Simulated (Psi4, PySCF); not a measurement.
Input for Psi4:
```
memory 2 GB

molecule {
1 1
Cl    2.49847408   -0.10345395   -0.02546910
B     0.96574237   -0.36792660   -0.02108770
B    -0.64549359   -0.30433388   -0.00477006
Cl   -0.54010773    1.47254949    0.05522401
Cl   -2.05255717   -1.17137187   -0.02214968
}

set {
  basis 6-31g*
  scf_type pk
  puream true
  d_convergence 1e-8
  dft_radial_points 99
  dft_spherical_points 590
}

energy('pbe')
print_variables()
```

Task: Convert this to an input for PySCF.

Result: This is not unique; one that fits is 
```python
from pyscf import gto, scf, dft

mol = gto.M(
    atom='''
Cl    2.49847408   -0.10345395   -0.02546910
B     0.96574237   -0.36792660   -0.02108770
B    -0.64549359   -0.30433388   -0.00477006
Cl   -0.54010773    1.47254949    0.05522401
Cl   -2.05255717   -1.17137187   -0.02214968
''',
    basis='6-31g*',
    charge=1,
    verbose=4,
)

mf = dft.RKS(mol)
mf.xc = 'pbe'
mf.grids.atom_grid = (99, 590)
mf.grids.prune = None
mf.kernel()
```

Both were run: Psi4 gave -1429.353240 Eh and PySCF -1429.353240 Eh, 0.000 mEh apart.
